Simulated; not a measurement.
Task: All-electron atom: Fm LXIII in [Kr] 4d1 6p1 (not the ground configuration). Calculated with a radial shooting solver on a logarithmic mesh with Libxc functionals: Dirac Kohn-Sham, BLYP, spin-unpolarised, spherical densities, finite nucleus; open shells are shared between the two j in proportion to 2j + 1; Fermi nuclear charge, rms radius 5.89 fm (estimated from 0.836 A^(1/3) + 0.57 fm). Some entries of the table are withheld. Estimate them.

| orbital | occ. | eigenvalue (hartree) | <1/r> (bohr^-1) | <r^2> (bohr^2) |
|---|---|---|---|---|
| 1s1/2 | 2 | -5362.594 | (1) | 0.0002052 |
| 2s1/2 | 2 | -1146.257 | 37.06 | 0.002971 |
| 2p1/2 | 2 | (2) | 37.12 | 0.002000 |
| 2p3/2 | 4 | (3) | 25.15 | 0.003148 |
| 3s1/2 | 2 | -393.9078 | 13.53 | 0.01884 |
| 3p1/2 | 2 | -379.7724 | 13.46 | 0.01670 |
| 3p3/2 | 4 | -327.4528 | 10.28 | 0.02226 |
| 3d3/2 | 4 | -305.9422 | 10.15 | 0.01641 |
| 3d5/2 | 6 | -295.7541 | 9.576 | 0.01784 |
| 4s1/2 | 2 | -186.7612 | 6.401 | 0.07433 |
| 4p1/2 | 2 | -180.3744 | 6.326 | 0.07176 |
| 4p3/2 | 4 | -162.5707 | 5.215 | 0.08827 |
| 4d3/2 | 0.4 | -153.0606 | 5.094 | 0.08061 |
| 4d5/2 | 0.6 | -149.5409 | 4.887 | 0.08493 |
| 6p1/2 | 0.333333 | -69.07646 | 2.338 | 0.4978 |
| 6p3/2 | 0.666667 | -64.82507 | 2.080 | 0.5647 |

Result: 
(1) 1s1/2 <1/r> (bohr^-1): 143.4
(2) 2p1/2 eigenvalue (hartree): -1114.980
(3) 2p3/2 eigenvalue (hartree): -899.7503

The run behind this took 0.11 s of wall time on one thread (processor not recorded).
